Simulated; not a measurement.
The numbers below are computed, except where a source is named.
Q: Spin polarisation of the 4d5 shell in Ru3+. Start: [Kr] 4d(up 2.5, down 2.5); electrons of 4d are moved from spin down to spin up, other shells keep equal spins. Level of theory: scalar-relativistic Kohn-Sham, BLYP, spin-polarised, spherical densities, point nucleus (a radial shooting solver on a logarithmic mesh with Libxc functionals). Estimate the energy gained and the exchange splitting at a moment of 5 Bohr magnetons.

A: At moment 5 the spin-polarisation energy is -4.691 eV and the 4d exchange splitting 3.629 eV, that is 0.726 eV per Bohr magneton; E = -I m^2/4 would give I = 0.751 eV.

Two timed runs behind this took 0.19 s of wall time each, on one thread (processor not recorded).
